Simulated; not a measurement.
Relaxation path of AlGaCl4 (start arrangement: two intended bridges, planar ring). Method: PBE-D3(BJ)/def2-TZVP, restricted as run.

```xyz
6

Al     0.0000     0.0000    -1.6742
Ga     0.0000     0.0000     1.6708
Cl     0.0000     0.0000    -3.9042
Cl     0.0000     0.0000     3.9108
Cl     1.7330     0.0000    -0.0017
Cl    -1.7330     0.0000    -0.0017
```
Charge 0, spin multiplicity 1.

Energy above the end point at the optimiser's evaluations (trial steps that it rejected included):

```
evaluation  kcal/mol
----------  --------
1              68.74
2              53.80
3              34.12
4              15.79
5               4.75
6               0.53
7               0.03
8               0.05
9               0.01
10              0.00
11              0.00
12              0.00
```

Distances along the way (Å):

```tsv
evaluation	Ga2–Cl5	Ga2–Cl6
1	2.41	2.41
3	2.75	2.75
5	3.33	3.33
7	3.99	3.99
9	4.00	4.00
12	4.05	4.05
```

Outcome: it ends as separated AlCl3 + ClGa (closest contact Ga2···Cl5 4.1 Å), SMILES [Cl][Al]([Cl])[Cl].[Cl][Ga]; not converged to a minimum (two soft modes, at 18i and 13i cm⁻¹, are left) (C2v). Distances between the pieces and their soft modes are only loosely converged. Another start of this set ends 9.74 kcal/mol lower at this level (three-dimensional, 5 bonds (1 Al with 4 neighbours, 4 Cl with 1 neighbour, 1 Ga with 2 neighbours); C3v).
